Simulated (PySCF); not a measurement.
Ionisation energy of At by level of theory

At [Xe] 4f14 5d10 6s2 6p5 (2P) → At⁺ [Xe] 4f14 5d10 6s2 6p4 (3P), as a difference of total energies. All numbers are calculated (PySCF 2.14, the spin-free X2C one-electron Hamiltonian (Gaussian nucleus), in aug-cc-pwCVTZ-DK3). Correlated levels: valence: [Xe] 4f14 5d10 frozen; valence and next inner shell: [Kr] 4d10 4f14 frozen. The calculations carry no spin-orbit coupling.

| method | ionisation energy (eV) |
| --- | --- |
| UHF | 8.980 |
| LDA | 10.272 |
| PBE | 9.956 |
| PBE0 | 9.968 |
| r2SCAN | 9.927 |
| MP2 (valence) | 9.708 |
| SCS-MP2 (valence) | 9.716 |
| MP2 (valence and next inner shell) | 9.894 |
| SCS-MP2 (valence and next inner shell) | 9.837 |

Problem. How much does correlation contribute at MP2 (valence and next inner shell)?

Solution. 9.894 − (8.980) = 0.914 eV, measured against UHF.

Spin-orbit coupling is strong in these open shells (close to jj coupling). The scalar numbers leave it out and a first-order estimate fails, so it can dominate the gap to the real levels.

Errors of the correlated levels include the incompleteness of this basis and the frozen core.

For comparison: 9.318 eV (measured; NIST Atomic Spectra Database, ionization energies).
